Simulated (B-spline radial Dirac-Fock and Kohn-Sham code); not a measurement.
## Run log: Mt

ΔSCF core binding energies without Breit or QED terms, calculated with an atomic code on a B-spline grid.

Input (task.json):

```json
{"items": [{"Z": 109, "q": 0, "cfg": [[1, 0, 2], [2, 0, 2], [2, 1, 6], [3, 0, 2], [3, 1, 6], [3, 2, 10], [4, 0, 2], [4, 1, 6], [4, 2, 10], [4, 3, 14], [5, 0, 2], [5, 1, 6], [5, 2, 10], [5, 3, 14], [6, 0, 2], [6, 1, 6], [6, 2, 7], [7, 0, 2]], "A": 277, "rrms": 6.0196, "do": "settings", "holes": ["K", "L3", "M5"],
  "settings": [{"rel": "dirac", "method": "hf", "nuc": "fermi", "radius_factor": 1.0, "rmax": 45.0, "h": 0.3, "order": 8, "points": 10, "c_factor": 1.0, "maxit": 60, "damp": 0.2, "ndamp": 3, "tol": 1e-08}]}]}
```

Command: `python xray2_run.py task.json out`

Ground-state iterations:

```
iter   energy (Ha)        error
   1   -43918.92002500  7.83e+00
   2   -43924.34125836  4.96e-01
   3   -43925.24662998  1.59e-01
   4   -43925.50615657  9.30e-02
   5   -43925.50197373  9.58e-02
   6   -43925.67537044  8.50e-04
   7   -43925.67538312  2.48e-04
   8   -43925.67538525  1.10e-04
   9   -43925.67538554  2.67e-05
  10   -43925.67538556  4.88e-06
  11   -43925.67538556  3.40e-07
```

The ground state converged in 11 iterations, with total energy -43925.67539 Ha, virial ratio 1.72252 and highest orbital energy -9.55 eV. ΔSCF binding energies: K (1s) 178677.9 eV, L3 (2p3/2) 25644.6 eV, M5 (3d5/2) 5744.8 eV.
